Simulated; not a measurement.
The numbers below are computed, except where a source is named.
Effect of the nuclear size on neutral tennessine, [Rn] 5f14 6d10 7s2 7p5. Code: a radial shooting solver on a logarithmic mesh with Libxc functionals. Model: Dirac Kohn-Sham, BLYP, spin-unpolarised, spherical densities, finite nucleus; open shells are shared between the two j in proportion to 2j + 1; Fermi nuclear charge, rms radius 6.13 fm. The rms radius is varied about that value; shifts are against it.

rms radius (fm),total energy shift (eV),density at nucleus (e/bohr^3),1s1/2 shift (meV),2s1/2 shift (meV),6s1/2 shift (meV),6p1/2 shift (meV),7s1/2 shift (meV),7p1/2 shift (meV),7p3/2 shift (meV)
5.1176,-1410,6.708e+07,-488000,-111000,-631,-115,-104,-12.2,4.17
5.8654,-368,5.814e+07,-127000,-28800,-164,-30.0,-27.0,-3.18,1.09
6.1289,0,5.553e+07,0.000,0.000,0.000,0.000,0.000,0.000,0.000
6.7357,844,5.029e+07,291000,66100,375,69.2,61.8,7.33,-2.50
6.8889,1060,4.911e+07,365000,82700,469,86.7,77.3,9.18,-3.13

Slopes of the eigenvalues against <r^2> in GHz/fm^2, as finite differences over the two radii next to the reference (eigenvalue slopes, not the field-shift constants of lines): 1s1/2 9220000, 2s1/2 2090000, 6s1/2 11900, 6p1/2 2190, 7s1/2 1960, 7p1/2 232, 7p3/2 -79.1.

Time and hardware: 5 timed runs behind this took 0.31 to 0.33 s of wall time each (median 0.31 s), on one thread (processor not recorded).
